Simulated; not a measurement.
`N[SiH2][CH2][GeH3]` and `N[SiH2]CCF` differ in one atom or group.

PBE0-D4/def2-TZVP geometries, multiplicity 1. Each molecule was computed in one conformer, which needn't be the lowest.

Scalar relativity is left out up to krypton.

```json
{"property": "LUMO energy (PBE/def2-TZVPP) / eV", "`N[SiH2][CH2][GeH3]`": "-0.43"}
{"property": "LUMO energy (ωB97M-V/def2-TZVPP) / eV", "`N[SiH2][CH2][GeH3]`": "1.90"}
{"property": "HOMO–LUMO gap (PBE/def2-TZVPP) / eV", "`N[SiH2][CH2][GeH3]`": "5.49"}
{"property": "HOMO energy (ωB97M-V/def2-TZVPP) / eV", "`N[SiH2][CH2][GeH3]`": "-9.64"}
{"property": "HOMO–LUMO gap (PBE0/def2-TZVPP) / eV", "`N[SiH2][CH2][GeH3]`": "7.69"}
{"property": "HOMO energy (B3LYP/def2-TZVPP) / eV", "`N[SiH2][CH2][GeH3]`": "-7.07"}
```

(1) What does the change do to each property? (An estimate is asked.)

## Answers

(1) The calculation gave: 
```json
{"property": "LUMO energy (PBE/def2-TZVPP) / eV", "`N[SiH2]CCF`": "-0.46", "shift": "-0.03"}
{"property": "LUMO energy (ωB97M-V/def2-TZVPP) / eV", "`N[SiH2]CCF`": "1.88", "shift": "-0.02"}
{"property": "HOMO–LUMO gap (PBE/def2-TZVPP) / eV", "`N[SiH2]CCF`": "5.63", "shift": "0.14"}
{"property": "HOMO energy (ωB97M-V/def2-TZVPP) / eV", "`N[SiH2]CCF`": "-9.88", "shift": "-0.24"}
{"property": "HOMO–LUMO gap (PBE0/def2-TZVPP) / eV", "`N[SiH2]CCF`": "7.88", "shift": "0.19"}
{"property": "HOMO energy (B3LYP/def2-TZVPP) / eV", "`N[SiH2]CCF`": "-7.29", "shift": "-0.22"}
```

B3LYP here is the variant with VWN-RPA as its local correlation; programs differ in this.

Positive LUMOs are unbound, so they and the gaps depend on the basis.

Wall times of runs on species here (13 atoms): PBE0-D4/def2-TZVPP single point (2 runs), 3.4 to 3.5 s each; wB97M-V/def2-TZVPP single point (2 runs), 13 to 14 s each; PBE0-D4/def2-TZVP relaxation (2 runs), 34 to 55 s each. They ran on 4 threads of Arm Neoverse V1 or Arm Neoverse V2. The hosts were shared, so the times are rough. The program was a development build.
